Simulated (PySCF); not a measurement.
Electron correlation in Md (mendelevium, neutral)

[Rn] 5f13 7s1 7p1, one real determinant (an excited configuration). All numbers are calculated (PySCF 2.14, scalar relativity by spin-free X2C-1e, in cc-pVDZ-X2C (9s8p6d4f1g, 100 functions)). Frozen: [Xe] 4f14 5d10; 23 electrons correlated.

| level | correlation energy (mhartree) |
| --- | --- |
| CCSD | -799.46 |
| (T) | -21.94 |
| CCSD(T) | -821.40 |

Diagnostics: T1 = 0.014, D1 = 0.0746, largest double amplitude 0.036.

The real determinant used has ⟨L²⟩ near 14 against 20 for a pure G term, so it mixes terms. Spin-orbit coupling, absent here, splits the open shell strongly.

Cost of the coupled-cluster step: roughly 22 core-seconds, for 23 correlated electrons.

The basis was made for the ground configuration and has no added diffuse functions, which can raise the energy of the promoted electron.

The reference is one real determinant that mixes LS terms of this configuration.
